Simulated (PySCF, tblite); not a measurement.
Isomers of C5H12Si2. Computed values, GFN2-xTB/tblite, gas phase, harmonic and unscaled. Errors from tens to a few hundred cm⁻¹ against measured bands are possible. Modes of hydrogen on silicon can be 10 to 20 % off. One conformer each.

Electronic energies: PBE0/pcSseg-1 single points on the GFN2-xTB geometries (PySCF, gas phase).

```csv
SMILES,"electronic energy, lowest = 0 (kJ/mol)"
CC#CC[SiH2][SiH2]C,135.3
[SiH3]C[SiH]1CC=CC1,0.0
C=C1CCC[Si@H]1[SiH3],47.7
```

How do GFN2-xTB zero-point energies change the relative energies?

```
              SMILES  ZPE (kJ/mol)  of it from modes above 1550 cm⁻¹  electronic (kJ/mol)  with ZPE, lowest = 0 (kJ/mol)  lowest mode (cm⁻¹)  rings
 [SiH3]C[SiH]1CC=CC1         382.2                             206.9                  0.0                            0.0                  41      1
C=C1CCC[Si@H]1[SiH3]         386.2                             206.2                 47.7                           51.7                   7      1
  CC#CC[SiH2][SiH2]C         373.8                             209.9                135.3                          126.8                  15      0
```

The zero-point energies span 12.4 kJ/mol, from `CC#CC[SiH2][SiH2]C` to `C=C1CCC[Si@H]1[SiH3]`. The order is unchanged.

And how do the electronic energies of GFN2-xTB itself compare?

`[SiH3]C[SiH]1CC=CC1` 0.0; `C=C1CCC[Si@H]1[SiH3]` 4.2; `CC#CC[SiH2][SiH2]C` 100.3 kJ/mol, lowest = 0. Against the energies above, taken from the same isomer `[SiH3]C[SiH]1CC=CC1`, the largest difference is 43.5 kJ/mol.

Wall times with 19 atoms in the input: PBE0/pcSseg-1 NMR shielding in PySCF (3 runs), 31 to 76 s each. They ran on one thread of various Arm Neoverse processors. The times give a sense of scale. The hosts were shared with other jobs, which can slow a run.
